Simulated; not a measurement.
Results of a calculation; reference values are marked as such.
Species: Os+. Configuration: [Xe] 4f14 5d4 6s1 5f2 (not the ground configuration).

Code: a radial shooting solver on a logarithmic mesh with Libxc functionals. Model: Dirac Kohn-Sham, PBE, spin-unpolarised, spherical densities, finite nucleus; open shells fill j = l - 1/2 first; Fermi nuclear charge, rms radius 5.4126 fm.

Energy parts (eV):
total: -470131.01
kinetic: 533391.02
electron-nucleus: -1176055.72
Hartree: 181783.79
exchange-correlation: -9250.10

Orbitals (lengths in bohr, moments of r in powers of bohr; r(max) is where P^2 peaks; r(90%) holds 90 % of the orbital's charge):
\begin{tabular}{lrrrrrrr}
orbital & occ. & eigenvalue (eV) & r(90%) & <r^2> & <r^4> & r(max) & small-component weight \\ \hline
1s1/2 & 2 & -73759.19 & 0.0323 & 0.0004336 & 5.127e-07 & 0.01103 & 8.26e-02 \\
2s1/2 & 2 & -12857.03 & 0.116 & 0.006586 & 0.00007587 & 0.06360 & 1.88e-02 \\
2p1/2 & 2 & -12313.34 & 0.102 & 0.004685 & 0.00004544 & 0.04710 & 1.89e-02 \\
2p3/2 & 4 & -10782.21 & 0.113 & 0.005880 & 0.00006780 & 0.05415 & 1.69e-02 \\
3s1/2 & 2 & -3010.062 & 0.284 & 0.04290 & 0.002784 & 0.1790 & 6.22e-03 \\
3p1/2 & 2 & -2766.215 & 0.276 & 0.03926 & 0.002444 & 0.1674 & 6.17e-03 \\
3p3/2 & 4 & -2432.310 & 0.297 & 0.04577 & 0.003286 & 0.1818 & 5.61e-03 \\
3d3/2 & 4 & -2022.877 & 0.270 & 0.03533 & 0.002210 & 0.1421 & 5.50e-03 \\
3d5/2 & 6 & -1950.543 & 0.276 & 0.03711 & 0.002417 & 0.1461 & 5.34e-03 \\
4s1/2 & 2 & -653.9177 & 0.620 & 0.2106 & 0.06435 & 0.4053 & 2.07e-03 \\
4p1/2 & 2 & -551.4645 & 0.634 & 0.2163 & 0.06965 & 0.4044 & 1.98e-03 \\
4p3/2 & 4 & -473.0397 & 0.682 & 0.2505 & 0.09338 & 0.4344 & 1.77e-03 \\
4d3/2 & 4 & -304.7089 & 0.722 & 0.2696 & 0.1166 & 0.4295 & 1.57e-03 \\
4d5/2 & 6 & -290.1809 & 0.739 & 0.2822 & 0.1277 & 0.4389 & 1.51e-03 \\
5s1/2 & 2 & -114.6815 & 1.43 & 1.127 & 1.846 & 0.9136 & 4.92e-04 \\
5p1/2 & 2 & -82.8469 & 1.58 & 1.339 & 2.690 & 0.9721 & 4.15e-04 \\
4f5/2 & 6 & -77.1434 & 0.900 & 0.3744 & 0.3057 & 0.4032 & 1.12e-03 \\
4f7/2 & 8 & -74.3339 & 0.914 & 0.3857 & 0.3255 & 0.4080 & 1.10e-03 \\
5p3/2 & 4 & -70.3191 & 1.72 & 1.579 & 3.751 & 1.052 & 3.57e-04 \\
5d3/2 & 4 & -27.7399 & 2.36 & 2.824 & 13.42 & 1.289 & 2.04e-04 \\
5d5/2 & 0 & -26.4166 & 2.43 & 2.987 & 15.03 & 1.324 & 1.94e-04 \\
6s1/2 & 1 & -21.8031 & 3.54 & 6.836 & 68.41 & 2.220 & 9.14e-05 \\
6p1/2 & 0 & -14.7937 & 4.24 & 9.586 & 138.4 & 2.569 & 6.61e-05 \\
6p3/2 & 0 & -13.1727 & 4.59 & 11.26 & 190.4 & 2.785 & 5.73e-05 \\
7s1/2 & 0 & -6.7687 & 7.89 & 35.07 & 1698 & 5.296 & 2.11e-05 \\
5f5/2 & 2 & -3.1451 & 9.24 & 42.51 & 2989 & 5.365 & 1.06e-05 \\
5f7/2 & 0 & -3.1391 & 9.26 & 42.73 & 3014 & 5.381 & 1.06e-05 \\
\end{tabular}

The highest occupied level is 5f5/2 at -3.145 eV. The configuration is held as typed, so some empty levels lie below it. The electron density at the nucleus is 1.675e+06 e/bohr^3. Summed over all electrons, <r^2> = 125.1 bohr^2, which gives a Langevin (diamagnetic) susceptibility term of -99.1 x 10^-6 cm^3/mol.

Run on one thread of a shared host, so times are rough (Arm Neoverse N1): 0.25 s of CPU time, 0.25 s wall, 15 iterations on 2398 mesh points.
